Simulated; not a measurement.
A set of 12 reactions (carbene extrusion), with CCSD(T)/CBS values in kJ/mol:

```csv
reaction,ΔE
`CC([SiH3])CF` → `CC(F)[SiH3]` + `[CH2]` (triplet),447.4
`C/C(Cl)=C\[SiH3]` → `[SiH3]/C=C/Cl` + `[CH2]` (triplet),450.3
`FC[S][GaH2]` → `[CH]F` + `[SH][GaH2]`,351.9
`C#CCOC` → `C#CCO` + `[CH2]` (triplet),394.7
`COCBCl` → `COBCl` + `[CH2]` (triplet),248.0
`C[O][Mg][S]C` → `[CH2]` (triplet) + `C[S][Mg][OH]`,376.6
`COCCN` → `[CH2]` (triplet) + `COCN`,414.6
`CC([SiH3])CF` → `CC[SiH3]` + `[CH]F`,372.0
`C=[CH][In]([CH3])[F]` → `C=[CH][InH][F]` + `[CH2]` (triplet),469.1
`CCC(=N)F` → `[CH2]` (triplet) + `CC(=N)F`,441.4
`C[SiH2][SiH2][SiH3]` → `[CH2]` (triplet) + `[SiH3][SiH2][SiH3]`,474.9
`CBCC[SiH3]` → `BCC[SiH3]` + `[CH2]` (triplet),487.3
```

Isolated molecules relaxed with PBE0-D4/def2-TZVP; ΔE leaves out vibrations. CCSD(T)/CBS adds triple-zeta CCSD(T) − MP2 to the extrapolated MP2 energy (def2 sets, frozen cores). This one scheme is used for every species. Double bonds are as drawn, so ΔE can hold a change between cis and trans. Functionals use def2-TZVPP. B3LYP here is the variant with VWN-RPA as its local correlation; programs differ in this. Triplets are unrestricted, without spin–orbit coupling. Elements past krypton have def2 core potentials. For Ga, In, Mg outer-core shells are correlated without core-valence functions, which leaves a few kJ/mol of doubt a bond. Scalar relativity is left out up to krypton. Each species was taken in one conformer, which may not be the lowest.

(1) Give the mean, mean absolute and largest difference (level minus CCSD(T)/CBS, kJ/mol) for: B3LYP-D4, ωB97X-V, ωB97M-V, r2SCAN, PBE0, HF/def2-TZVPP, MP2/def2-TZVPP, CCSD/def2-TZVPP, CCSD(T)/def2-TZVPP, HF/def2-QZVPP, MP2/def2-QZVPP, SCS-MP2/def2-QZVPP, HF/CBS(def2), MP2/CBS(def2). (Best estimate.)

The largest T1 diagnostic in the set is 0.018, for `[CH]F` (customary mark 0.02).

CCSD(T)/CBS is a level of theory with its own doubt, and the functionals carry their triple-zeta basis error, so these figures describe this set and don't rank the functionals.

Answers

(1) The program gave:
```csv
level,mean,mean absolute,largest
B3LYP-D4,-6.2,6.4,-13.1
ωB97X-V,9.9,9.9,16.6
ωB97M-V,1.6,3.1,5.3
r2SCAN,-17.0,23.1,-28.9
PBE0,-3.8,9.2,18.5
HF/def2-TZVPP,-131.9,131.9,-159.5
MP2/def2-TZVPP,4.9,5.9,22.5
CCSD/def2-TZVPP,-20.4,20.4,-25.1
CCSD(T)/def2-TZVPP,-10.3,10.3,-12.8
HF/def2-QZVPP,-132.0,132.0,-159.4
MP2/def2-QZVPP,10.7,10.7,25.5
SCS-MP2/def2-QZVPP,9.0,9.0,11.1
HF/CBS(def2),-132.0,132.0,-159.3
MP2/CBS(def2),15.2,15.2,29.5
```

Wall times of runs on species here (3 to 16 atoms): PBE0-D4/def2-TZVPP single point (25 runs), 0.5 to 7 s each on 2 to 4 threads; wB97X-V/def2-TZVPP single point (25 runs), 0.96 to 14 s each on 2 to 4 threads; wB97M-V/def2-TZVPP single point (25 runs), 1.6 to 21 s each on 2 to 4 threads; CCSD(T)/def2-QZVPP single point (5 runs), 5.5 to 47 s each on 2 threads, plus one NVIDIA H100 GPU for 3 of the runs; PBE0-D4/def2-TZVP relaxation (25 runs), 2.4 to 64 s each on 2 to 4 threads; PBE0-D4/def2-TZVP vibrational analysis (22 runs), 1.9 s to 5.1 min each on 2 to 4 threads. They ran on various AMD EPYC, Arm Neoverse and Intel Xeon processors (where recorded). Some hosts and some GPUs were shared with other jobs. The program was a development build.
